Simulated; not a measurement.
`C[SiH2][O][GeH3]` + `BN[SiH3]` → `BN([SiH3])[SiH2]C` + `[OH][GeH3]` at 600 K and 1 bar (ligand exchange at the Si–O bond).

Calculated with an electronic-structure code (gas phase, PBE0-D4/def2-TZVP geometries, no zero-point term in ΔE). CBS: MP2 limit from def2 TZ/QZ plus the TZ coupled-cluster correction, frozen cores. For Ge outer-core shells are correlated without core-valence functions, which leaves a few kJ/mol of doubt a bond. Scalar relativity is left out up to krypton. Each species was taken in one conformer, which may not be the lowest.

```
            species  CCSD(T)/CBS energy (Eh)  H − E (kJ/mol)  S (J/(mol·K))
 `C[SiH2][O][GeH3]`              -2483.29571           283.3          484.4
         `BN[SiH3]`               -372.22946           214.2          364.4
`BN([SiH3])[SiH2]C`               -701.80462           363.8          507.0
       `[OH][GeH3]`              -2153.69723           132.5          324.6
```

H − E and S are ideal-gas, rigid-rotor, harmonic terms from PBE0-D4/def2-TZVP, for one conformer and one mirror image of each species. 1 Eh = 2625.50 kJ/mol, R = 8.31446 J/(mol·K).

By hand: ΔE, ΔH, ΔS and ΔG.

ΔE = (-701.80462) + (-2153.69723) − (-2483.29571) − (-372.22946) = 0.02332 Eh = 61.2 kJ/mol. Δ(H − E) = 363.8 + 132.5 − 283.3 − 214.2 = -1.2, so ΔH = 60.0 kJ/mol. ΔS = 507.0 + 324.6 − 484.4 − 364.4 = -17.2 J/(mol·K). ΔG = 60.0 − 600 × (-17.2)/1000 = 70.3 kJ/mol.

By hand: the equilibrium constant, and the temperature at which ΔG would vanish if ΔH and ΔS stayed fixed.

log₁₀ K = −ΔG/(RT ln 10) = -6.1. ΔH and −TΔS have one sign here, so there is no such temperature.

ΔH outweighs TΔS. A doubt of 5 kJ/mol in ΔE shifts log₁₀ K by 0.4 here. Other conformers and mirror images would add mixing entropy, several J/(mol·K) or more a flexible species. Modes under 60 cm⁻¹, often nearly free rotors, make the harmonic entropy too high. These are equilibria of isolated gas molecules and say nothing of rates. Largest T1 diagnostic: 0.012 (customary marks: 0.02 for closed shells, 0.045 for open ones).

Wall-clock times of runs on species here (6 to 15 atoms): PBE0-D4/def2-TZVP relaxation (4 runs), 2.2 to 30 s each on 2 to 4 threads, plus one NVIDIA H100 GPU for one of the runs; PBE0-D4/def2-TZVP vibrational analysis (4 runs), 11 s to 2.5 min each on 2 to 4 threads, plus one NVIDIA H100 GPU for one of the runs. They ran on various AMD EPYC, Arm Neoverse and Intel Xeon processors. The hosts and some GPUs were shared with other jobs. The program was a development build.
